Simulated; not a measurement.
Values are calculated unless marked as measured or tabulated.
All-electron atom: Ra11+ in [Xe] 4f14 5d9.

Level of theory: non-relativistic Kohn-Sham, TPSS, spin-polarised, spherical densities, point nucleus; open shells are filled with parallel spins first (spin-orbit coupling, left out, can overturn this in heavy ions); meta-GGA in the generalised Kohn-Sham scheme; relativity is left out, which matters for an element this heavy (a radial shooting solver on a logarithmic mesh with Libxc functionals).

Energy parts (eV):
part                       energy
total                  -627689.77
kinetic                 627565.39
electron-nucleus      -1478071.44
Hartree                 233690.40
exchange-correlation    -10874.11

Orbitals (lengths in bohr, moments of r in powers of bohr; <r^-3> diverges for s and p1/2; r(90%) holds 90 % of the orbital's charge):
| orbital | occ. | eigenvalue (eV) | <1/r> | <r^-3> | r(90%) |
|---|---|---|---|---|---|
| 1s down | 1 | -91770.40 | 87.46 | - | 0.0305 |
| 1s up | 1 | -91770.40 | 87.46 | - | 0.0305 |
| 2s up | 1 | -15874.65 | 20.69 | - | 0.110 |
| 2s down | 1 | -15874.45 | 20.69 | - | 0.110 |
| 2p up | 3 | -15333.04 | 20.73 | 24470 | 0.0980 |
| 2p down | 3 | -15332.89 | 20.73 | 24470 | 0.0980 |
| 3s up | 1 | -4041.244 | 8.113 | - | 0.262 |
| 3s down | 1 | -4041.178 | 8.114 | - | 0.262 |
| 3p up | 3 | -3779.890 | 8.072 | 5478 | 0.254 |
| 3p down | 3 | -3779.817 | 8.072 | 5478 | 0.254 |
| 3d up | 5 | -3293.627 | 8.015 | 990.9 | 0.229 |
| 3d down | 5 | -3293.484 | 8.015 | 990.9 | 0.229 |
| 4s up | 1 | -1097.463 | 3.637 | - | 0.552 |
| 4s down | 1 | -1097.365 | 3.637 | - | 0.552 |
| 4p up | 3 | -978.8994 | 3.556 | 1377 | 0.559 |
| 4p down | 3 | -978.7784 | 3.556 | 1376 | 0.559 |
| 4d up | 5 | -759.2745 | 3.396 | 226.5 | 0.572 |
| 4d down | 5 | -759.1004 | 3.396 | 226.5 | 0.571 |
| 4f up | 7 | -457.9202 | 3.137 | 56.10 | 0.590 |
| 4f down | 7 | -457.7087 | 3.138 | 56.12 | 0.589 |
| 5s up | 1 | -344.7065 | 1.657 | - | 1.14 |
| 5s down | 1 | -343.6498 | 1.658 | - | 1.14 |
| 5p up | 3 | -300.2806 | 1.571 | 312.6 | 1.20 |
| 5p down | 3 | -299.2028 | 1.572 | 313.1 | 1.20 |
| 5d up | 5 | -223.1584 | 1.389 | 43.28 | 1.36 |
| 5d down | 4 | -222.0880 | 1.388 | 43.28 | 1.36 |
| 6s up | 0 | -152.2123 | 0.8313 | - | 2.19 |
| 6s down | 0 | -151.7578 | 0.8292 | - | 2.19 |
| 6p up | 0 | -136.2131 | 0.7787 | 86.86 | 2.33 |
| 6p down | 0 | -135.8200 | 0.7769 | 86.36 | 2.34 |

The highest occupied level is 5d down at -222.09 eV. For comparison, the ionisation energy in NIST's Atomic Spectra Database is 227 eV (theoretical). In exact Kohn-Sham theory the highest level is minus the ionisation energy, but local and semilocal functionals leave it too shallow, through self-interaction and a potential that decays too fast; potentials with the right tail come closer. Summed over all electrons, <r^2> = 21.30 bohr^2, which gives a Langevin (diamagnetic) susceptibility term of -16.9 x 10^-6 cm^3/mol. Virial ratio -V/T = 2.00020.

Cost: the run behind this took 0.23 s on one thread (processor not recorded).
